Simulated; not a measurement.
Results of a calculation; reference values are marked as such.
Species: Cm LXIV. Configuration: [Ar] 3d10 4s2 4p3. Code: a radial shooting solver on a logarithmic mesh with Libxc functionals. Model: Dirac Kohn-Sham, PW91, spin-unpolarised, spherical densities, finite nucleus; open shells fill j = l - 1/2 first; Fermi nuclear charge, rms radius 5.8153 fm.

Normalised radial functions P(r) = r R(r) (large component), r in bohr:

```
   r/bohr * 3d5/2 (the largest magnitude, 2.87, reaches the edge; | marks zero)
 0.001511 *
 0.001703 *
 0.001921 *
 0.002165 *
 0.002442 *
 0.002753 *
 0.003079 *
 0.003472 *
 0.003914 *
 0.004413 *
 0.004976 *
  0.00561 *
 0.006275 *
 0.007075 *
 0.007978 *
 0.008995 |*
  0.01014 |*
  0.01134 |*
  0.01279 | *
  0.01442 | *
  0.01626 |  *
  0.01833 |   *
  0.02067 |    *
  0.02312 |      *
  0.02607 |        *
  0.02939 |          *
  0.03314 |             *
  0.03736 |                 *
  0.04212 |                     *
  0.04712 |                         *
  0.05312 |                               *
   0.0599 |                                    *
  0.06753 |                                         *
  0.07614 |                                              *
  0.08517 |                                                  *
  0.09603 |                                                     *
   0.1083 |                                                      *
   0.1221 |                                                     *
   0.1376 |                                                  *
   0.1552 |                                            *
   0.1736 |                                      *
   0.1957 |                              *
   0.2207 |                       *
   0.2488 |               *
   0.2805 |          *
   0.3163 |     *
   0.3538 |  *
   0.3989 | *
   0.4497 |*
   0.5071 *
   0.5717 *
   0.6446 *
    0.721 *
   0.8129 *
   0.9166 *
```

3d5/2: eigenvalue -7640.1 eV, 0 radial nodes, <r> = 0.130 bohr, 90 % of the charge inside 0.199 bohr.

Cost: the calculation behind this took 0.12 s of wall time on one thread (processor not recorded).
